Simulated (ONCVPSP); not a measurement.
# PBE ONCV dataset for Np, scalar-relativistic all-electron reference.

neptunium, optimised norm-conserving Vanderbilt (ONCV), made with ONCVPSP 4.0.1 (PBE, scalar-relativistic). Core [Xe] 4f14 5d10, reference 5f4 6s2 6p6 6d1 (charge +2). Waves: 6s: rc 1.50 bohr, ncon 4, nbas 7, qcut 3.8 1/bohr, 2 projectors, debl 1.8 Ha; 6p: rc 2.10 bohr, ncon 3, nbas 6, qcut 3.6 1/bohr, 2 projectors, debl 3.7 Ha; 6d: rc 2.95 bohr, ncon 3, nbas 6, qcut 3.1 1/bohr, 2 projectors, debl 2.6 Ha; 5f: rc 1.50 bohr, ncon 4, nbas 9, qcut 9.5 1/bohr, 2 projectors, debl 3 Ha. Local part: polynomial inside 1.40 bohr (lpopt 2, dvloc0 6 Ha). Core correction: none.

In the s channel the program set the typed energies aside and used -2.325, 0.250 Ha.

All-electron outer shells of the reference configuration (PBE, scalar-relativistic, ld1.x):

```csv
shell,level (eV),outermost node (bohr),outermost maximum (bohr)
6s,-63.28,0.76,1.32
6p,-37.26,0.87,1.58
5f,-17.51,0.43,1.02
6d,-14.31,1.04,2.24
```

Calculated quality:

```
Cutoffs needed      : 50 Ha and 58 Ha (the cutoffs (Ha) at which the residual kinetic energy of the hardest occupied pseudo-wave falls to 1 and 0.1 mHa per electron)
Ghost test          : no bound ghost flagged; GHOST(+) flagged for s at 212.0 eV
Configuration tests : 1 of 4 tests not solved or not reliable
```

Generation and tests took about 5.8 s on one core of a shared server CPU.
